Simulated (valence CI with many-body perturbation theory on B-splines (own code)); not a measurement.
**Questions on Mc⁶⁵⁺**

Method: configuration interaction combined with many-body perturbation theory (CI+MBPT): four valence electrons over a frozen Dirac-Fock core [Kr] 4d10, a basis of 7 s, 7 p, 7 d, 7 f, 4 g, 2 h functions for each j, with the one-electron correlation potential Σ1 (screened to all orders), the two-electron term Σ2, the three-electron term Σ3, Breit, model QED; selected single and double excitations, second order for the rest, scaled by the run's own slope (own B-spline code, finite nucleus).

The last digits are not significant, and no measured levels were compared; by estimate large intervals hold to a few tenths of a per cent, small ones and those within an open d or f shell to about a per cent. The list stops below the first excitations out of the core. The start configuration was taken from a lighter ion of the sequence.

Levels are named by their leading jj configuration (3d3/2^4 stands for four electrons in 3d with j = 3/2), which in mixed levels can hold well under half, so a name can repeat and another be missing.

Rates and lifetimes use the calculated energies. Strong lines usually hold to 10 to 20 %, long lifetimes can be off by a factor of two.

Question: What is the ground level?

Answer: (4f5/2^4) J=4, composition 41 % 4f⁴ ³H + 31 % 4f⁴ ⁵I + 12 % 4f⁴ ¹G, g = 0.802.

Question: What is the ionisation energy?

Answer: 4416.2 eV.

Question: How well does LS coupling describe the low levels?

Answer: Among the lowest 20 levels the leading LS term, summed over configurations, holds 39 % on average. For single configurations the figures are 39 % in LS and 98 % in jj coupling. Terms mix most in the J = 5 level at 489020 cm⁻¹, where the leading one holds 25 %.

Question: Name the longest-lived excited levels whose lifetime is computed, and their main decay.

Answer: (4f5/2^4) J=2 at 61352 cm⁻¹ lives 21.6 s, mostly by E2 to (4f5/2^4) J=4; (4f5/2^3 4f7/2) J=8 at 435420 cm⁻¹ lives 3.16 s, mostly by M1 to (4f5/2^3 4f7/2) J=7; (4f5/2^3 4f7/2) J=7 at 431750 cm⁻¹ lives 546 ms, mostly by M1 to (4f5/2^3 4f7/2) J=6.

Run time: the calculation behind this took 86 s (wall time) on one thread of Intel Xeon at 2.3 GHz. The host was shared with other jobs.
